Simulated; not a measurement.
Reactions of `B[SiH2]C=N`.

Computed with an electronic-structure code on PBE0-D4/def2-TZVP structures; ΔE is electronic, products minus reactants. CBS: MP2 limit from def2 TZ/QZ plus the TZ coupled-cluster correction, frozen cores. This one scheme is used for every species. DFT in def2-TZVPP. For Br outer-core shells are correlated without core-valence functions, which leaves a few kJ/mol of doubt a bond. Scalar relativity is left out up to krypton. One conformer a species, not always the lowest.

```csv
reaction,CCSD(T)/CBS(def2) (kJ/mol)
`B[SiH2]C=N` + `NBO` → `BB(N)O` + `N=C[SiH3]`,15
`B[SiH2]C=N` + `CBr` → `N=C[SiH2]CBr` + BH₃,-14
`B[SiH2]C=N` + `Cl[SiH]1N[SiH2]1` → `BN1[SiH2][SiH]1Cl` + `N=C[SiH3]`,-136
`B[SiH2]C=N` + `FBB(F)F` → `BB(F)BF` + `N=C[SiH2]F`,?
`B[SiH2]C=N` + HBr → `B[SiH2]Br` + `C=N`,-106
`B[SiH2]C=N` + `CO[SiH2]SC` → `BO[SiH2]SC` + `C[SiH2]C=N`,?
```

(1) Fill in the missing values. (An estimate is asked.)

Largest T1 diagnostic: 0.014, for `BB(F)BF`.

## Answers

(1) Computed: `B[SiH2]C=N` + `FBB(F)F` → `BB(F)BF` + `N=C[SiH2]F`: +33.8 kJ/mol; `B[SiH2]C=N` + `CO[SiH2]SC` → `BO[SiH2]SC` + `C[SiH2]C=N`: -253.5 kJ/mol.

Wall times of runs on species here: PBE0-D4/def2-TZVP vibrational analysis (16 runs), 3.5 s to 3 min each. They ran on 2 to 4 threads of various AMD EPYC, Arm Neoverse and Intel Xeon processors (where recorded), plus one NVIDIA H100 GPU for one of the runs. Some shared hosts and GPUs; development build.
